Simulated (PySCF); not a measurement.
Compounds:
1. `N#Cc1ccco1`, C₅H₃NO
2. SMILES C#CC#CC(N)=O, C₅H₃NO
3. SMILES C=C(C=O)[Si@H](Cl)OC(C)=O, C₅H₇ClO₃Si
4. `CC1=C(F)[C@@H]2C[C@@H]2C1`, C₇H₉F
5. SMILES CC1=CC[C@H](F)C=C1, C₇H₉F
6. `C=C[C@@H]1C(=C)C[C@H]1F`, C₇H₉F
7. `C1(F)=CCC2=C1C=C(C)C=C2`, C₁₀H₉F

Computational details: GFN2-xTB structure, shielding tensors at PBE0/pcSseg-1 (GIAO), in PySCF (gas phase, relativity neglected, one conformer, averaged over atoms made equivalent by symmetry, fast rotation or ring inversion).

References, each an isolated molecule treated in the same way: $^{1}$H (31.72 ppm), $^{13}$C (186.93 ppm) against TMS. Acid and N–H amide carbonyl carbons lie up to 10 ppm further downfield in solution (hydrogen bonding). Shifts are as computed. Against solution values, carbons near 30 ppm lie about +3 ppm off and those near 130 ppm about +5 ppm. Of 1211 compounds with measured shifts, 218 miss one by over three times the rms of a fit or turn the order of signals round; such compounds aren't used in these exercises. Groups on amide-type nitrogens are kept apart (slow C–N rotation). OH and NH positions are gas-phase values without hydrogen bonding to other molecules.

(1) Which show a $^{13}$C signal above 185 ppm?

(2) Which show a $^{1}$H signal above 9 ppm from a carbon-bound hydrogen?

(3) Which show a $^{1}$H signal between 4.5 and 6.5 ppm from a carbon-bound hydrogen?

(4) Which give exactly 10 $^{13}$C signals?

Answers

(1) 3 (201.9: aldehyde carbonyl carbon).

(2) 3 (9.69: hydrogen on an aldehyde carbonyl carbon).

(3) 5 (6.21, 5.95, 5.86, 5.77: hydrogen on an alkene CH, hydrogen on an allylic sp3 CH bonded to F); 6 (5.91, 5.48, 5.45, 5.43: hydrogen on an alkene CH, hydrogen on a terminal =CH2 carbon); 7 (5.96: hydrogen on an alkene CH).

(4) 7 (δ 172.2, 145.5, 142.8, 141.9, 131.9, 129.8, 124.0, 114.2, 35.7, 24.3).

Timing: 7 timed runs behind this (PBE0/pcSseg-1 NMR shielding; inputs of 10 to 20 atoms) took 7.6 to 84 s of wall time each (median 24 s), on one thread of various Arm Neoverse and Intel Xeon processors (where recorded). Some hosts were shared with other jobs.
